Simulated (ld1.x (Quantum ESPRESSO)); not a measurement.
Cutoff test, Cu (Z = 29), TM

* Element: Cu (Z = 29)
* Generator: ld1.x (Quantum ESPRESSO) 7.5
* Type: norm-conserving Troullier–Martins (Kleinman–Bylander form)
* Functional: BLYP
* Relativity: scalar-relativistic
* Frozen core: [Ne]
* Valence charge: 19
* Reference configuration: 3s2 3p6 3d10 4s1 4p0
* Partial waves: 3s (bound): rc 0.95 bohr; 3d (bound): rc 1.10 bohr; 3p (bound): rc 0.95 bohr
* Local potential: the p channel
* Core correction: none

Occupied shells without a wave of their own: 4s. They enter only through the test configuration that unscreens the potential.

The pseudo-atom Hamiltonian at the reference potential is diagonalised in spherical Bessel functions j_l(qr) that vanish at 20 bohr, with q² up to the cutoff. All-electron valence levels (Ry): 3s -8.4153, 4s -0.3418, 3d -0.3680, 3p -5.2934, 4p -0.0529.

**Question.** How do the lowest levels (Ry) of each channel move with the cutoff, and are there ghosts?

**Answer.**

```tsv
cutoff (Ry)	s #1	s #2	s #3	d #1	d #2	p #1	p #2	f #1	Σ f·Δε (mRy)
8	-6.7934	-0.2304	0.0131	0.0571	0.1521	-1.1704	0.0011	0.1066	32357.8
18	-8.1063	-0.3346	0.0030	0.0569	0.1511	-3.0207	-0.0213	0.1066	18524.9
35	-8.1701	-0.3487	0.0018	0.0568	0.1499	-4.7184	-0.0429	0.1066	8195.4
55	-8.3153	-0.3513	0.0016	0.0564	0.1467	-5.1997	-0.0511	0.1066	5011.4
90	-8.4031	-0.3542	0.0014	-0.0117	0.0618	-5.2918	-0.0533	0.1066	3599.4
140	-8.4085	-0.3545	0.0014	-0.3418	0.0582	-5.2929	-0.0533	0.1066	280.4
230	-8.4150	-0.3548	0.0014	-0.3678	0.0581	-5.2935	-0.0534	0.1066	3.3
400	-8.4153	-0.3549	0.0014	-0.3680	0.0581	-5.2935	-0.0534	0.1066	0.0
```

Result: no extra level below or beside the all-electron valence levels (s, d, p, f tested); 10 mRy is reached at 200 Ry and 1 mRy at over 300 Ry.

Its largest configuration-test error is -760 meV.

Cost: the run behind this took 4 s (wall time) on one thread (processor not recorded).
